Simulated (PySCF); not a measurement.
## Electron correlation in At⁵⁶⁺ (astatine, charge +56)

[Ar] 3d10 4s1, 2S determinant. All numbers are calculated (PySCF 2.14, scalar relativity by spin-free X2C-1e, in an uncontracted even-tempered set (18 s from 8 bohr⁻², ratio 2.5; 14 p from 10 bohr⁻², ratio 2.5; 7 d from 18 bohr⁻², ratio 2.5; 4 f from 46 bohr⁻², ratio 2.7; 4 g from 69 bohr⁻², ratio 2.7)). Frozen: [Ne]; 19 electrons correlated; the 27 highest virtual orbitals of each spin left out.

MP2 pair energies summed by pair of shells (mhartree):

```json
{"pair": "3d-3d", "energy": "-424.69", "share (%)": "48.0"}
{"pair": "3p-3d", "energy": "-232.83", "share (%)": "26.3"}
{"pair": "3p-3p", "energy": "-67.98", "share (%)": "7.7"}
{"pair": "3s-3d", "energy": "-53.03", "share (%)": "6.0"}
{"pair": "3d-4s", "energy": "-52.99", "share (%)": "6.0"}
{"pair": "3s-3p", "energy": "-30.60", "share (%)": "3.5"}
{"pair": "3p-4s", "energy": "-15.66", "share (%)": "1.8"}
{"pair": "3s-3s", "energy": "-4.86", "share (%)": "0.5"}
{"pair": "3s-4s", "energy": "-2.42", "share (%)": "0.3"}
```

Total MP2 correlation energy: -885.06 mhartree.

At this charge the one-electron X2C treatment keeps the bare 1/r₁₂, with no two-electron picture change or Breit term. The effect here is smaller than on the frozen 1s shell; and a scalar Hamiltonian misses the large spin-orbit splitting of the p shells, which matters for ns² → np² pairs.
